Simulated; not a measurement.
Values are calculated unless marked as measured or tabulated.
Question: The mean radii <r> (bohr) of the occupied orbitals of an atom or ion are listed with their occupations. Code: a radial shooting solver on a logarithmic mesh with Libxc functionals. Model: non-relativistic Kohn-Sham, PBE, spin-polarised, spherical densities, point nucleus.

| orbital | occ. | <r> |
|---|---|---|
| 1s down | 1 | 0.01759 |
| 1s up | 1 | 0.01759 |
| 2s up | 1 | 0.07382 |
| 2s down | 1 | 0.07382 |
| 2p up | 3 | 0.06230 |
| 2p down | 3 | 0.06230 |
| 3s up | 1 | 0.1844 |
| 3s down | 1 | 0.1843 |
| 3p up | 3 | 0.1752 |
| 3p down | 3 | 0.1750 |
| 3d up | 5 | 0.1523 |
| 3d down | 5 | 0.1521 |
| 4s up | 1 | 0.3865 |
| 4s down | 1 | 0.3871 |
| 4p up | 3 | 0.3853 |
| 4p down | 3 | 0.3860 |
| 4d up | 5 | 0.3793 |
| 4d down | 5 | 0.3802 |
| 4f up | 7 | 0.3589 |
| 4f down | 2 | 0.3602 |

Name the element and its charge. Open shells, if any, are filled with parallel spins first.

Answer: Z = 86, radon, charge +31: Rn31+ in [Kr] 4d10 4f9. The 1s radius gives Z: for a bare nucleus <r> = 1.5/Z, 0.01744 bohr for Z = 86, and screening makes it slightly larger (0.01759 here). The occupations add up to 55, and the charge is Z minus that.

Time and hardware: the calculation behind this needed 0.19 s (wall time) on one thread (processor not recorded).
